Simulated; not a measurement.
All-electron atom: Rn+ in [Xe] 4f14 5d9 6s2 6p6 (not the ground configuration). Method: scalar-relativistic Kohn-Sham, PBE, spin-polarised, spherical densities, point nucleus; open shells are filled with parallel spins first (spin-orbit coupling, left out, can overturn this in heavy ions); computed with a radial shooting solver on a logarithmic mesh with Libxc functionals.

Normalised radial functions P(r) = r R(r), r in bohr:

r           6s up
0.000786   0.0408
0.001065   0.0501
0.001432   0.0607
0.001941   0.0727
0.00261    0.0850
0.003537   0.0967
0.004755   0.1050
0.006444   0.1066
0.008664   0.0964
0.01174    0.0680
0.01579    0.0190
0.0214    -0.0507
0.02877   -0.1217
0.03867   -0.1623
0.05241   -0.1271
0.07047    0.0025
0.09551    0.1726
0.1284     0.2238
0.174      0.0355
0.234     -0.2529
0.3171    -0.2819
0.4263     0.0945
0.5778     0.4679
0.7768     0.2912
1.053     -0.3614
1.415     -0.8436
1.903     -0.8210
2.579     -0.4706
3.467     -0.1677
4.699     -0.0331
6.318     -0.0034

6s up: eigenvalue -33.071 eV, 5 radial nodes at r = 0.0173, 0.0702, 0.180, 0.402, 0.900 bohr, <r> = 1.79 bohr, 90 % of the charge inside 2.57 bohr.

Run time: the run behind this needed 0.26 s on one thread (processor not recorded).
